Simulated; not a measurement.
Reactions of C2H4ClNOSi, SMILES `CO[SiH](Cl)C#N`.

Calculated with an electronic-structure code (gas phase, PBE0-D4/def2-TZVP geometries, no zero-point term in ΔE). CCSD(T)/CBS is the MP2 limit (def2-TZVPP, def2-QZVPP) plus CCSD(T) − MP2 in def2-TZVPP, frozen cores. This one scheme is used for every species. Functionals use def2-TZVPP. B3LYP here is the variant with VWN-RPA as its local correlation; programs differ in this. Each species was taken in one conformer, which may not be the lowest.

| reaction | MP2/CBS(def2) (kJ/mol) | B3LYP-D4 (kJ/mol) | CCSD(T)/CBS(def2) (kJ/mol) |
| --- | --- | --- | --- |
| `CO[SiH](Cl)C#N` + H–F → `CO[SiH](F)C#N` + HCl | -38 | -48 | -45 |
| `CO[SiH](Cl)C#N` + `c1ccncc1` → `N#Cc1ccccn1` + `CO[SiH2]Cl` | 51 | 46 | 53 |
| `CO[SiH](Cl)C#N` + H₂O → `CO[SiH](O)Cl` + `C#N` | -71 | -74 | -73 |
| `CO[SiH](Cl)C#N` + CH₃SH → `CSC#N` + `CO[SiH2]Cl` | 64 | 58 | 66 |

Largest T1 diagnostic: 0.014, for `C#N`.

Wall-clock times of runs on species here: PBE0-D4/def2-TZVP vibrational analysis (11 runs), 0.8 s to 4.3 min each. They ran on 2 to 4 threads of various AMD EPYC, Arm Neoverse and Intel Xeon processors (where recorded), plus one NVIDIA H100 GPU for one of the runs. Some shared hosts and GPUs; development build.
